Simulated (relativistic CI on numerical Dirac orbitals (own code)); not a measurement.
# Og⁴⁷⁺: sensitivity of the levels to the model

Base calculation: Dirac-Coulomb-Breit CI, separate exchange-only KLI orbitals for each configuration, a model potential for QED, unscaled Slater integrals.

CI space (outside the closed core [Kr] 4d10 4f14): 5s²5p⁶5d³, 5s²5p⁶5d²5f, 5s²5p⁵5d⁴, 5s²5p⁶5d²5g, 5s²5p⁶5d²6s, 5s5p⁶5d⁴, 5s²5p⁶5d5f6s, 5s²5p⁶5d²6p, 5s²5p⁶5d5f5g, 5s5p⁶5d³5f, 5s²5p⁶5d5f², 5s²5p⁶5f³, 5s²5p⁶5f²5g, 5s²5p⁶5f²6s, 5s²5p⁶5f²6p, 5s²5p⁶5d5g², 5s²5p⁶5f5g², 5s²5p⁶5g³, 5s²5p⁶5g²6s, 5s²5p⁶5g²6p, 5s²5p⁶5d6s², 5s²5p⁶5f6s², 5s²5p⁶5g6s², 5s²5p⁶6s²6p, 5s²5p⁶5d5g6s, 5s²5p⁶5f5g6s, 5s²5p⁶5g6s6p, 5p⁶5d⁵, 5p⁵5d⁶. Double excitations out of closed p, d and f shells are left out; levels of such configurations are missing from the list, as are those of other unlisted configurations, and high levels can miss mixing partners. These lack a partner that the ground configuration has and come out too high: 5s5p⁶5d³5f.

Variants: (1) only the first configuration. Shifts of the energy above 5s²5p⁶5d³ ²D3/2, in cm⁻¹, for the lowest level and the first level of each name with at least 55 % of one term (blank where a level changes its place among those of its configuration and J or its character, or is not in the variant):

```
             Level     Base   Δ(1)
   5s²5p⁶5d³ ²D3/2        0      0
   5s²5p⁶5d³ ⁴F5/2   424430  -1901
   5s²5p⁶5d³ ⁴P1/2   455581   +900
   5s²5p⁶5d³ ⁴F7/2   874398  -2286
   5s²5p⁶5d³ ²P1/2   909668  +1412
  5s²5p⁶5d³ ²H11/2   921841  -2544
   5s²5p⁶5d³ ²F7/2   942800  +1040
5s²5p⁶5d²5f ⁴I°9/2  2299676       
 5s²5p⁵5d⁴ ²K°15/2  2406606
```

At this charge energies of transitions that change n are usually good to better than 1 %, and those within a shell (Δn = 0) to a few per cent.

Ionisation energy from the two ground configurations alone: base 1930.3 eV.

LS names give the leading component of a level, which can be under half, so a name can repeat, a term be missing and a line seem to break the LS rules.

Timing: of two timed runs behind this, the shorter needed 0.09 s of wall time and the longer 2.9 s, on one thread of Intel Xeon 6975P-C (Granite Rapids). The hosts were shared, so the times are rough.
